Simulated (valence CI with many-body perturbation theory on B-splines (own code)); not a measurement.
Results of a calculation; reference values are marked as such.
Sensitivity of CI+MBPT for Md LXX

Level of theory: valence CI with perturbative core correlation (CI+MBPT): four valence electrons over a frozen Dirac-Fock core [Ar] 3d10, radial functions for each j: 6 s, 6 p, 5 d, 3 f, 1 g, with the one-electron correlation potential Σ1 (screened to all orders), the two-electron term Σ2, the three-electron term Σ3, Breit, model QED; selected single and double excitations, second order for the rest (own B-spline code, finite nucleus).

No measured spectrum was set against this ion. As an estimate, large intervals hold to a few tenths of a per cent, small ones and those within an open d or f shell to about a per cent.

The reference run has the lowest level (4s^2 4p1/2^2) J=0 and an ionisation energy of 5585.27 eV. Its largest variational space holds 9996 state functions.

Levels are named by their leading jj configuration (3d3/2^4 stands for four electrons in 3d with j = 3/2), which in mixed levels can hold well under half, so a name can repeat and another be missing.

Reference levels: (4s^2 4p1/2 4p3/2) J=1 4165420, (4s^2 4p1/2 4p3/2) J=2 4216740, (4s 4p1/2^2 4p3/2) J=2 5583200, (4s 4p1/2^2 4p3/2) J=1 5759980, (4s^2 4p1/2 4d3/2) J=2 6196380, (4s^2 4p1/2 4d3/2) J=1 6442730, (4s^2 4p1/2 4d5/2) J=2 7145250, (4s^2 4p1/2 4d5/2) J=3 7160820, (4s 4p1/2^2 4d3/2) J=1 7630030, (4s 4p1/2^2 4d3/2) J=2 7682300, (4s^2 4p3/2^2) J=2 8423480, (4s^2 4p3/2^2) J=0 8538850 cm⁻¹.

Q: Rank these changes by the mean size of the shift of these levels, smallest first.
A. scale of Σ1 1 → 0.9
B. correlating orbitals by l 3 3 3 2 1 → 6 3 4 2 2
C. correlating orbitals by l 3 3 3 2 1 → 5 1 1 1 3

A: B (68 cm⁻¹), C (270 cm⁻¹), A (410 cm⁻¹).

Time and hardware: 4 timed runs behind this took 31 to 42 s of wall time each, on one thread of Arm Neoverse N1. The hosts were shared with other jobs.
